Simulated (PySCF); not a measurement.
GaH6O2P, neutral, multiplicity 1.

```xyz
10

Ga     0.4260     0.6001     0.2092
H      1.9750     0.7199    -0.0084
O     -0.4217     0.6436     1.8200
H      0.2098     0.6415     2.5614
O     -0.7246     1.0476    -1.1411
H     -1.6029     1.2397    -0.7623
P     -0.2001    -1.8442    -0.6989
H     -0.0835    -1.8804    -2.1230
H     -1.6237    -1.9560    -0.6370
H      0.0899    -3.2349    -0.4641
```
Charge 0, spin multiplicity 1.

Geometry: PBE-D3(BJ)/def2-SVP. The structure was generated by enumeration; whether it is a known compound was not checked. One conformer was computed; it need not be the lowest.

Method: PBE/pcSseg-1 (PySCF). Non-relativistic, no solvent.

Question: Give the absolute GIAO shielding of each atom: isotropic value and principal components (ppm). (The exact figures need the calculation; the answer reports its results.)

Answer: 
| atom | σ(iso) | σ11 | σ22 | σ33 | span |
|---|---|---|---|---|---|
| Ga1 | 1412.1 | 1216.1 | 1470.1 | 1550.1 | 334.0 |
| H2 | 25.7 | 19.4 | 20.7 | 37.0 | 17.6 |
| O3 | 265.9 | 208.7 | 287.7 | 301.4 | 92.7 |
| H4 | 29.6 | 22.4 | 24.4 | 42.2 | 19.8 |
| O5 | 254.9 | 198.2 | 271.1 | 295.5 | 97.3 |
| H6 | 30.0 | 23.4 | 26.1 | 40.5 | 17.1 |
| P7 | 530.5 | 511.0 | 535.0 | 545.4 | 34.4 |
| H8 | 27.9 | 23.7 | 25.5 | 34.6 | 10.8 |
| H9 | 28.2 | 24.4 | 26.1 | 34.0 | 9.6 |
| H10 | 27.8 | 23.4 | 23.6 | 36.3 | 13.0 |
